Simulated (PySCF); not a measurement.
Isomers of C2H8BNO.

All values: PBE0/6-31G (PySCF) at PBE0-D3(BJ)/def2-SVP geometries, gas phase, one conformer each.

(1) Rank by HOMO energy, lowest first.
A. `[CH2:1]=[CH:2][O:3][BH2-:4][NH3+:5]` with C1–C2–O3–B4 -157°, C2–O3–B4–N5 87°
B. `[BH2-:1]1[CH2:2][O:3][CH2:4][NH2+:5]1` with N5–B1–C2–O3 -7°, B1–C2–O3–C4 34°, C2–O3–C4–N5 -48°, O3–C4–N5–B1 40°
C. `[CH3:1][NH:2][B:3]([CH3:4])[OH:5]` with C1–N2–B3–C4 0°, N2–B3–O5–H 180°
D. `[NH3+][B@H-]1CCO1`

(2) Rank by the lowest Hirshfeld charge on any atom, highest value first.
A. `[NH3+][B@H-]1CCO1`
B. `[CH2:1]=[CH:2][O:3][BH2-:4][NH3+:5]` with C1–C2–O3–B4 -157°, C2–O3–B4–N5 87°
C. `[CH2:1]=[CH:2][B@@H-:3]([NH3+:4])[OH:5]` with C1–C2–B3–N4 -2°, C2–B3–O5–H -12°
D. `[BH2-:1]1[CH2:2][O:3][CH2:4][NH2+:5]1` with N5–B1–C2–O3 -7°, B1–C2–O3–C4 34°, C2–O3–C4–N5 -48°, O3–C4–N5–B1 40°
E. `[CH3:1][NH:2][B:3]([CH3:4])[OH:5]` with C1–N2–B3–C4 0°, N2–B3–O5–H 180°

(3) Rank by dipole moment, highest first.
A. `[CH2:1]=[CH:2][B@@H-:3]([NH3+:4])[OH:5]` with C1–C2–B3–N4 -2°, C2–B3–O5–H -12°
B. `[NH3+][B@H-]1CCO1`
C. `[CH2:1]=[CH:2][O:3][BH2-:4][NH3+:5]` with C1–C2–O3–B4 -157°, C2–O3–B4–N5 87°
D. `[CH3:1][NH:2][B:3]([CH3:4])[OH:5]` with C1–N2–B3–C4 0°, N2–B3–O5–H 180°

Answers

(1) B (-7.03 eV), C (-6.53 eV), D (-6.04 eV), A (-5.70 eV).

(2) D (-0.175 e), B (-0.200 e), E (-0.274 e), A (-0.287 e), C (-0.329 e).

(3) C (6.11 D), B (5.56 D), A (4.70 D), D (1.12 D).

All values together:

```json
{"SMILES": "[BH2-]1COC[NH2+]1", "μ (D)": "4.59", "HOMO (eV)": "-7.03", "LUMO (eV)": "1.39", "lowest IAO charge (e)": "-0.362 (O)", "highest IAO charge (e)": "+0.298 (H)", "lowest Hirshfeld charge (e)": "-0.175 (O)", "highest Hirshfeld charge (e)": "+0.159 (H)"}
{"SMILES": "C=CO[BH2-][NH3+]", "μ (D)": "6.11", "HOMO (eV)": "-5.70", "LUMO (eV)": "1.04", "lowest IAO charge (e)": "-0.465 (N)", "highest IAO charge (e)": "+0.305 (H)", "lowest Hirshfeld charge (e)": "-0.200 (O)", "highest Hirshfeld charge (e)": "+0.166 (H)"}
{"SMILES": "[NH3+][B@H-]1CCO1", "μ (D)": "5.56", "HOMO (eV)": "-6.04", "LUMO (eV)": "1.19", "lowest IAO charge (e)": "-0.511 (O)", "highest IAO charge (e)": "+0.306 (H)", "lowest Hirshfeld charge (e)": "-0.287 (O)", "highest Hirshfeld charge (e)": "+0.166 (H)"}
{"SMILES": "C=C[B@@H-]([NH3+])O", "μ (D)": "4.70", "HOMO (eV)": "-6.61", "LUMO (eV)": "0.93", "lowest IAO charge (e)": "-0.619 (O)", "highest IAO charge (e)": "+0.331 (H)", "lowest Hirshfeld charge (e)": "-0.329 (O)", "highest Hirshfeld charge (e)": "+0.163 (H)"}
{"SMILES": "CNB(C)O", "μ (D)": "1.12", "HOMO (eV)": "-6.53", "LUMO (eV)": "2.29", "lowest IAO charge (e)": "-0.604 (C)", "highest IAO charge (e)": "+0.375 (B)", "lowest Hirshfeld charge (e)": "-0.274 (O)", "highest Hirshfeld charge (e)": "+0.174 (B/H)"}
```

Conformers: `[BH2-:1]1[CH2:2][O:3][CH2:4][NH2+:5]1` with N5–B1–C2–O3 -7°, B1–C2–O3–C4 34°, C2–O3–C4–N5 -48°, O3–C4–N5–B1 40°; `[CH2:1]=[CH:2][O:3][BH2-:4][NH3+:5]` with C1–C2–O3–B4 -157°, C2–O3–B4–N5 87°; `[CH2:1]=[CH:2][B@@H-:3]([NH3+:4])[OH:5]` with C1–C2–B3–N4 -2°, C2–B3–O5–H -12°; `[CH3:1][NH:2][B:3]([CH3:4])[OH:5]` with C1–N2–B3–C4 0°, N2–B3–O5–H 180°.

Time and hardware: 5 timed runs behind this (PBE0/6-31G NMR shielding; inputs of 13 atoms) took 4.9 to 5.6 s of wall time each (median 5.1 s), on one thread of Arm Neoverse V1. The hosts were shared, so the times are rough.
